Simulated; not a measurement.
Basis sets compared for closo-1,2-C2B3 (C₂H₅B₃). Charge 0, multiplicity 1. Geometry r2SCAN-D4/def2-SVP. The program on 2 threads of Arm Neoverse V1 on a shared host; times are rough, and most runs start from earlier orbitals.

Cartesian coordinates in Å:
```
B -0.0482 0.9242 -0.5531
B 1.1257 -0.2923 -0.4619
B -0.4713 -0.8543 -0.4587
C 0.3455 -0.0386 0.8220
C -1.0578 0.2728 0.3988
H 0.6404 -0.0528 1.8766
H 0.0426 2.0157 -1.0332
H -1.9280 0.5119 1.0015
H 2.2429 -0.5742 -0.7672
H -0.8917 -1.9124 -0.8247
```

Another isomer (singlet) lies 1.50 eV lower at PBE0-D4/def2-TZVP; other spin states weren't run for this one.

Binding counts from free atoms (B doublet, C triplet, H doublet) in the same basis, without a counterpoise term.

```tsv
level	functions	energy (Eh)	HOMO (eV)	LUMO (eV)	binding per atom (eV)	wall time
PBE-D4/def2-SVP	95	-153.3820	-6.64	-1.44	4.47	1.2 s
PBE0-D4/def2-SVP	95	-153.4139	-7.76	-0.49	4.42	1.4 s
```

**Question.** Estimate the rows for PBE-D4/def2-TZVP (with forces), PBE0-D4/def2-TZVP.

**Answer.** 
```json
{"level": "PBE-D4/def2-TZVP (with forces)", "functions": "185", "energy (Eh)": "-153.5404", "HOMO (eV)": "-6.67", "LUMO (eV)": "-1.55", "binding per atom (eV)": "4.41", "wall time": "2.9 s"}
{"level": "PBE0-D4/def2-TZVP", "functions": "185", "energy (Eh)": "-153.5693", "HOMO (eV)": "-7.74", "LUMO (eV)": "-0.59", "binding per atom (eV)": "4.35", "wall time": "3.2 s"}
```
